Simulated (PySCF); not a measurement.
**State search for LiAt**

Unrestricted PBE0; PySCF, scalar-relativistic core potentials, basis sets Li cc-pVDZ, At cc-pVDZ-PP with ECP60. Outer shells of the fragments: Li 2s1; At 5d10 6s2 6p5.

Followed along the bond (rough minima from three points):

| 2Ms+1 | unpaired | ⟨S²⟩ at the start | R at minimum (Å) | Te (eV) |
| --- | --- | --- | --- | --- |
| 1 | none | 0.00 | 2.51 | 0.00 |
| 3 | σ ↑, π ↑ | 2.00 | none in the scan | ≤ 3.40 |

Solutions found at the starting distance of 2.710 Å, counted from the lowest of them; the search is not exhaustive and high or unbound solutions are not listed, so other states can lie among these:

```json
{"2Ms+1": "1", "unpaired": "none", "term": "¹Σ⁺", "E (eV)": "0.00", "⟨S²⟩": "0.00", "⟨Lz²⟩": "0.00", "μ (D)": "-7.74"}
{"2Ms+1": "3", "unpaired": "σ ↑, π ↑", "term": "³Π", "E (eV)": "3.40", "⟨S²⟩": "2.00", "⟨Lz²⟩": "1.00", "μ (D)": "3.79"}
{"2Ms+1": "1", "unpaired": "σ ↓, π ↑", "term": "mixed", "E (eV)": "3.43", "⟨S²⟩": "1.00", "⟨Lz²⟩": "1.00", "μ (D)": "4.00"}
{"2Ms+1": "3", "unpaired": "σ ↑↑", "term": "³Σ⁺", "E (eV)": "3.94", "⟨S²⟩": "2.00", "⟨Lz²⟩": "0.00", "μ (D)": "3.52"}
{"2Ms+1": "3", "unpaired": "π ↑↑", "term": "mixed", "E (eV)": "4.59", "⟨S²⟩": "2.00", "⟨Lz²⟩": "2.00", "μ (D)": "1.79"}
{"2Ms+1": "3", "unpaired": "π ↑↑", "term": "mixed", "E (eV)": "4.72", "⟨S²⟩": "2.00", "⟨Lz²⟩": "2.00", "μ (D)": "1.95"}
```

A term symbol is given only where ⟨S²⟩ and ⟨Lz²⟩ are close to those of a pure state; real π, δ and φ orbitals otherwise mix terms. A positive dipole means Li(−)At(+).

Spin–orbit coupling is left out, which matters for elements this heavy, above all for dissociation energies. Counting both spins, an empty level lies below a filled one in some of these solutions, because spin and occupation are held.

Time and hardware: the PySCF run behind this (2 atoms in its input) took 4.1 s (wall time) on one thread (processor not recorded).
